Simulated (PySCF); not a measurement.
Unknown compound

Molecular formula: C6H9FOSi. Simulated spectra:

¹H NMR (500 MHz, computed): δ 7.65 (m, 1H), 6.48 (m, 1H), 4.41 (sept, 1H), 0.40 (d, 6H).

¹³C{¹H} NMR (computed): δ 171.7 (C), 156.5 (CH), 144.0 (C), 106.6 (CH), -3.2 (CH3).

One computed conformer, gas phase, rapidly exchanging positions averaged, non-relativistic. Shieldings: GIAO HF/pcSseg-1; PBE0-D3(BJ)/def2-SVP geometry; PySCF.

Chemical shifts δ = σref − σ; TMS for ¹H (σref 31.69), ¹³C (σref 190.85), all at this level.

**Question.** Which candidate is it?
A. C#C[C@@H]1COC[C@H](F)[SiH2]1
B. C#C[C@@H]1COC[C@@H](F)[SiH2]1
C. C[SiH](C)c1occc1F

**Answer.** C. 

1. Rings plus π bonds: 3 (1 ring in the answer).
2. 5 carbon signals for 6 carbons: some carbons are equivalent by symmetry or fast rotation.
3. Carbon types of the structure: 2 × C, 2 × CH, 2 × CH3, leaving 1 H on heteroatoms.
4. δC 171.7: aromatic carbon bearing fluorine; the electronegative substituent deshields the carbon that carries it.
5. δC 156.5: aromatic CH next to the ring oxygen.
6. δC 144.0: substituted aromatic carbon next to the ring oxygen.
7. δC 106.6: aromatic CH.
8. δH 0.40: hydrogen on a methyl carbon bonded to Si; an electropositive neighbour shields it, as in TMS itself.

The others: C#C[C@@H]1COC[C@@H](F)[SiH2]1 would give 6 carbon signals, not 5; C#C[C@@H]1COC[C@H](F)[SiH2]1 would give 6 carbon signals, not 5.

Splittings by ¹⁹F in the carbon and heteronuclear signals aren't shown, as no couplings were computed. Shifts are as computed. Against solution values, carbons near 30 ppm lie about -0 ppm off and those near 130 ppm about +7 ppm. Of 1309 compounds with measured shifts, 239 miss one by over three times the rms of a fit or turn the order of signals round; such compounds aren't used in these exercises. No couplings were computed; multiplicities are counted from neighbouring protons, with m where these are inequivalent, close in shift, in a saturated or five-membered ring or joined by F or P, and br s for small geminal =CH2 splittings.

Timing: 3 timed runs behind this (HF/pcSseg-1 NMR shielding; inputs of 18 atoms) needed 18 to 35 s of wall time each, on one thread of Arm Neoverse N1 or Arm Neoverse V1. The hosts were shared, so the times are rough.
